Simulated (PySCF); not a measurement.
Continuum solvent and chemical shifts

Geometry (Å), atoms numbered from 1 in this order:
```xyz
20

C    -2.271   -1.250    0.833
C    -1.320   -0.348    1.086
P    -0.115    0.282   -0.100
C    -0.438   -0.534   -1.689
C    -0.477    2.071   -0.350
O     0.664    2.633   -0.903
N     1.383    0.282    0.374
Si    2.506   -0.888    0.902
H    -2.943   -1.606    1.620
H    -2.420   -1.679   -0.163
H    -1.187    0.047    2.101
H    -1.494   -0.468   -1.989
H    -0.122   -1.586   -1.643
H     0.183   -0.010   -2.430
H    -1.340    2.208   -1.022
H    -0.749    2.495    0.639
H     1.407    2.152   -0.480
H     2.840   -1.915   -0.147
H     2.035   -1.664    2.102
H     3.787   -0.219    1.283
```

GIAO PBE0/pcSseg-1 in PySCF 2.14 on one PBE0-D3(BJ)/def2-SVP conformer, non-relativistic, equivalent nuclei averaged. Solvents enter as an IEF-PCM continuum (chloroform with ε = 4.7, water with ε = 78.4) around the gas-phase geometry. Shifts are referred to TMS computed in the same medium.

Gas phase, δ in ppm: C2 143.7, C1 140.1, C5 61.0, C4 9.7, Si8 -68.5, H11 6.32, H9 6.29, H10 6.00, H18/H19/H20 4.84, H17 3.52, H16 3.39, H15 3.35, H12/H13/H14 1.35. Dipole moment 4.87 D.

Task: How does each δ change in the continuum?

Result: 
```json
{"atoms": "C2", "environment": "alkene CH", "Δδ, chloroform": "-1.6", "Δδ, water": "-2.3"}
{"atoms": "C1", "environment": "terminal =CH2 carbon", "Δδ, chloroform": "+4.2", "Δδ, water": "+6.1"}
{"atoms": "C5", "environment": "sp3 CH2 bonded to O and P", "Δδ, chloroform": "0.0", "Δδ, water": "+0.1"}
{"atoms": "C4", "environment": "methyl carbon bonded to P", "Δδ, chloroform": "+0.6", "Δδ, water": "+0.9"}
{"atoms": "Si8", "environment": "silicon bonded to N, 3 H", "Δδ, chloroform": "-0.6", "Δδ, water": "-0.7"}
{"atoms": "H11", "environment": "hydrogen on an alkene CH", "Δδ, chloroform": "+0.03", "Δδ, water": "+0.02"}
{"atoms": "H9", "environment": "hydrogen on a terminal =CH2 carbon", "Δδ, chloroform": "+0.25", "Δδ, water": "+0.35"}
{"atoms": "H10", "environment": "hydrogen on a terminal =CH2 carbon", "Δδ, chloroform": "+0.27", "Δδ, water": "+0.40"}
{"atoms": "H18/H19/H20", "environment": "hydrogen on a silicon bonded to N", "Δδ, chloroform": "-0.07", "Δδ, water": "-0.10"}
{"atoms": "H17", "environment": "hydrogen on an alcohol oxygen", "Δδ, chloroform": "-0.03", "Δδ, water": "-0.07"}
{"atoms": "H16", "environment": "hydrogen on an sp3 CH2 bonded to O and P", "Δδ, chloroform": "+0.09", "Δδ, water": "+0.12"}
{"atoms": "H15", "environment": "hydrogen on an sp3 CH2 bonded to O and P", "Δδ, chloroform": "+0.18", "Δδ, water": "+0.29"}
{"atoms": "H12/H13/H14", "environment": "hydrogen on a methyl carbon bonded to P", "Δδ, chloroform": "+0.13", "Δδ, water": "+0.18"}
```

Changes are relative to the gas phase. The dipole moment becomes 5.97 D in chloroform, 6.48 D in water.

Task: Which of the listed nuclei move most (in ppm), and what does the model miss? (N and O are left out, as their reference compounds move with the solvent too.)

Result: C1 (terminal =CH2 carbon, +6.1 ppm) in water. A continuum only polarises the solute; specific hydrogen bonds, the anisotropy of aromatic solvents and changes of geometry or conformer are outside it.

Timing: 3 timed runs behind this (PBE0/pcSseg-1 NMR shielding; inputs of 20 atoms) took 31 to 33 s of wall time each, on one thread of Intel Xeon 6975P-C. The hosts were shared with other jobs.
